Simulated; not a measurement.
Calculation: CAM-B3LYP-D3(BJ)/def2-SVP run with an electronic-structure code. The relaxation starts from the drawn structure [OH+]1[InH2-][OH+][InH2-]1 and keeps its four-membered ring, with two OH groups bridging the In atoms. No frequencies were computed at this level.

Input:
```yaml
crystal:
  periodic: [false, false, false]
  atoms:
    - { symbol: O, position_ang: [0.143687, -0.087734, -1.410597] }
    - { symbol: In, position_ang: [-1.37478, -0.333418, -0.084488] }
    - { symbol: O, position_ang: [-0.045161, -0.282358, 1.29365] }
    - { symbol: In, position_ang: [1.401567, 0.222606, 0.153077] }
    - { symbol: H, position_ang: [0.015839, 0.685525, -1.993896] }
    - { symbol: H, position_ang: [-2.542694, 1.046606, -0.074299] }
    - { symbol: H, position_ang: [-2.186915, -1.912222, -0.37014] }
    - { symbol: H, position_ang: [-0.113606, -0.386039, 2.226253] }
    - { symbol: H, position_ang: [1.901564, 1.966215, 0.266394] }
    - { symbol: H, position_ang: [2.800497, -0.919181, -0.005954] }
basis:
  gaussian: { orbitals: def2-svp }
hamiltonian:
  xc: cam_b3lyp
  dispersion: d3bj
relax:
  max_steps: 150
```

Output:

```
Functional definition: CAM-B3LYP
1333 factors; integrals over basis functions are off by at most 3.3e-4 eV
407 factors; integrals over basis functions are off by at most 3.2e-6 eV
mean field evaluation 1: about -14525.4512 eV, gradient 6.5e1 eV
mean field evaluation 2: about -14518.7869 eV, gradient 9.0e1 eV
mean field evaluation 4: about -14532.8078 eV, gradient 3.0e0 eV
mean field evaluation 8: about -14532.8243 eV, gradient 2.1e-2 eV
mean field -14532.82430661 eV, -534.0714425657 hartree, gradient 2.4e-5 eV, S^2 0.000000; 0 other end points of the search recorded, 0 dependent functions left out
reference -14532.82446807 eV, -534.0714484993 hartree; 32, 32 occupied and 78, 78 virtual orbitals, 1333 factors
relax step   1: F+E_penalty+E_count = -14533.02294791 eV  Δ(F+E_penalty+E_count) = +0.000e0 eV  max|allowed force component| = 8.133e0 eV/Å  Δτ_max = 0.0000 Å  (24 SCF iters, accepted)
these checks for a lower state are left out or cut short: starts, cluster_reference, orbital_swaps, neighbouring_geometries, increment
1333 factors; integrals over basis functions are off by at most 3.2e-4 eV
407 factors; integrals over basis functions are off by at most 4.3e-6 eV
mean field evaluation 16: about -14534.6491 eV, gradient 5.8e-1 eV
mean field -14534.64974925 eV, -534.1385263455 hartree, gradient 4.5e-5 eV, S^2 0.000000; 0 other end points of the search recorded, 0 dependent functions left out
reference -14534.64991254 eV, -534.1385323464 hartree; 32, 32 occupied and 78, 78 virtual orbitals, 1333 factors
relax step   2: F+E_penalty+E_count = -14534.84528983 eV  Δ(F+E_penalty+E_count) = -1.822e0 eV  max|allowed force component| = 1.440e0 eV/Å  Δτ_max = 0.1947 Å  (30 SCF iters, accepted)
these checks for a lower state are left out or cut short: starts, cluster_reference, orbital_swaps, neighbouring_geometries, increment
1333 factors; integrals over basis functions are off by at most 3.2e-4 eV
407 factors; integrals over basis functions are off by at most 4.4e-6 eV
mean field -14534.84621917 eV, -534.1457464818 hartree, gradient 2.4e-5 eV, S^2 0.000000; 0 other end points of the search recorded, 0 dependent functions left out
reference -14534.84638325 eV, -534.1457525119 hartree; 32, 32 occupied and 78, 78 virtual orbitals, 1333 factors
relax step   3: F+E_penalty+E_count = -14535.03962777 eV  Δ(F+E_penalty+E_count) = -1.943e-1 eV  max|allowed force component| = 3.660e-1 eV/Å  Δτ_max = 0.1092 Å  (28 SCF iters, accepted)
these checks for a lower state are left out or cut short: starts, cluster_reference, orbital_swaps, neighbouring_geometries, increment
1333 factors; integrals over basis functions are off by at most 3.1e-4 eV
407 factors; integrals over basis functions are off by at most 4.4e-6 eV
mean field evaluation 32: about -14534.8656 eV, gradient 8.1e-6 eV
mean field -14534.86561203 eV, -534.1464591562 hartree, gradient 4.5e-5 eV, S^2 0.000000; 0 other end points of the search recorded, 0 dependent functions left out
reference -14534.86577609 eV, -534.1464651854 hartree; 32, 32 occupied and 78, 78 virtual orbitals, 1333 factors
relax step   4: F+E_penalty+E_count = -14535.05881512 eV  Δ(F+E_penalty+E_count) = -1.919e-2 eV  max|allowed force component| = 9.415e-1 eV/Å  Δτ_max = 0.2000 Å  (31 SCF iters, accepted)
these checks for a lower state are left out or cut short: starts, cluster_reference, orbital_swaps, neighbouring_geometries, increment
1333 factors; integrals over basis functions are off by at most 3.2e-4 eV
407 factors; integrals over basis functions are off by at most 4.4e-6 eV
mean field -14534.89655529 eV, -534.1475963001 hartree, gradient 1.6e-5 eV, S^2 0.000000; 0 other end points of the search recorded, 0 dependent functions left out
reference -14534.89671927 eV, -534.1476023264 hartree; 32, 32 occupied and 78, 78 virtual orbitals, 1333 factors
relax step   5: F+E_penalty+E_count = -14535.09087769 eV  Δ(F+E_penalty+E_count) = -3.206e-2 eV  max|allowed force component| = 1.456e-1 eV/Å  Δτ_max = 0.2000 Å  (30 SCF iters, accepted)
these checks for a lower state are left out or cut short: starts, cluster_reference, orbital_swaps, neighbouring_geometries, increment
1333 factors; integrals over basis functions are off by at most 3.2e-4 eV
407 factors; integrals over basis functions are off by at most 4.4e-6 eV
mean field -14534.90084811 eV, -534.1477540582 hartree, gradient 4.3e-5 eV, S^2 0.000000; 0 other end points of the search recorded, 0 dependent functions left out
reference -14534.90101200 eV, -534.1477600812 hartree; 32, 32 occupied and 78, 78 virtual orbitals, 1333 factors
relax step   6: F+E_penalty+E_count = -14535.09502054 eV  Δ(F+E_penalty+E_count) = -4.143e-3 eV  max|allowed force component| = 3.854e-2 eV/Å  Δτ_max = 0.0536 Å  (26 SCF iters, accepted)
these checks for a lower state are left out or cut short: starts, cluster_reference, orbital_swaps, neighbouring_geometries, increment
1333 factors; integrals over basis functions are off by at most 3.2e-4 eV
407 factors; integrals over basis functions are off by at most 4.4e-6 eV
mean field -14534.90118800 eV, -534.1477665492 hartree, gradient 4.6e-5 eV, S^2 0.000000; 0 other end points of the search recorded, 0 dependent functions left out
reference -14534.90135188 eV, -534.1477725717 hartree; 32, 32 occupied and 78, 78 virtual orbitals, 1333 factors
relax step   7: F+E_penalty+E_count = -14535.09537120 eV  Δ(F+E_penalty+E_count) = -3.507e-4 eV  max|allowed force component| = 3.819e-3 eV/Å  Δτ_max = 0.0235 Å  (25 SCF iters, accepted)
these checks for a lower state are left out or cut short: starts, cluster_reference, orbital_swaps, neighbouring_geometries, increment
1333 factors; integrals over basis functions are off by at most 3.2e-4 eV
407 factors; integrals over basis functions are off by at most 4.4e-6 eV
mean field -14534.90131885 eV, -534.1477713578 hartree, gradient 4.6e-5 eV, S^2 0.000000; 0 other end points of the search recorded, 0 dependent functions left out
reference -14534.90148273 eV, -534.1477773804 hartree; 32, 32 occupied and 78, 78 virtual orbitals, 1333 factors
relax step   8: F+E_penalty+E_count = -14535.09545884 eV  Δ(F+E_penalty+E_count) = -8.763e-5 eV  max|allowed force component| = 1.387e-2 eV/Å  Δτ_max = 0.0204 Å  (26 SCF iters, accepted)
these checks for a lower state are left out or cut short: starts, cluster_reference, orbital_swaps, neighbouring_geometries, increment
1333 factors; integrals over basis functions are off by at most 3.1e-4 eV
407 factors; integrals over basis functions are off by at most 4.4e-6 eV
mean field -14534.90132133 eV, -534.1477714489 hartree, gradient 1.3e-5 eV, S^2 0.000000; 0 other end points of the search recorded, 0 dependent functions left out
reference -14534.90148520 eV, -534.1477774711 hartree; 32, 32 occupied and 78, 78 virtual orbitals, 1333 factors
relax step   9: F+E_penalty+E_count = -14535.09548462 eV  Δ(F+E_penalty+E_count) = -2.579e-5 eV  max|allowed force component| = 9.373e-3 eV/Å  Δτ_max = 0.0087 Å  (23 SCF iters, accepted)
1333 factors; integrals over basis functions are off by at most 3.1e-4 eV
407 factors; integrals over basis functions are off by at most 4.4e-6 eV
mean field evaluation 64: about -14526.4326 eV, gradient 6.9e1 eV
mean field -14534.90132133 eV, -534.1477714489 hartree, gradient 1.3e-5 eV, S^2 0.000000; 1 other end points of the search recorded, 0 dependent functions left out
reference -14534.90148520 eV, -534.1477774711 hartree; 32, 32 occupied and 78, 78 virtual orbitals, 1333 factors
Total energy: -14535.09564850 eV, -534.1549128406 hartree
Atom 0 at     0.090871     0.078489    -1.356276 Å, force     0.000961    -0.001451    -0.006389 eV/Å
Atom 1 at    -1.646442    -0.335712    -0.130110 Å, force    -0.009081     0.003251     0.000006 eV/Å
Atom 2 at    -0.092057    -0.072768     1.356168 Å, force     0.001355    -0.009248     0.009373 eV/Å
Atom 3 at     1.646916     0.333494     0.129259 Å, force     0.007005     0.006314     0.001687 eV/Å
Atom 4 at     0.004049     0.766472    -2.026893 Å, force    -0.000357    -0.001513     0.003980 eV/Å
Atom 5 at    -2.620651     1.076079    -0.199581 Å, force     0.002896    -0.006339    -0.000285 eV/Å
Atom 6 at    -1.986555    -2.017859    -0.163877 Å, force     0.000015     0.004575    -0.000202 eV/Å
Atom 7 at    -0.005435    -0.759121     2.028700 Å, force    -0.001106     0.007067    -0.007150 eV/Å
Atom 8 at     1.995557     2.014061     0.163795 Å, force    -0.000082    -0.006931    -0.000520 eV/Å
Atom 9 at     2.613745    -1.083135     0.198815 Å, force    -0.001607     0.004275    -0.000499 eV/Å
Dipole moment:     0.000095    -0.000065    -0.000083 e Å
```

Cost: about 50 core-seconds (a rough figure).
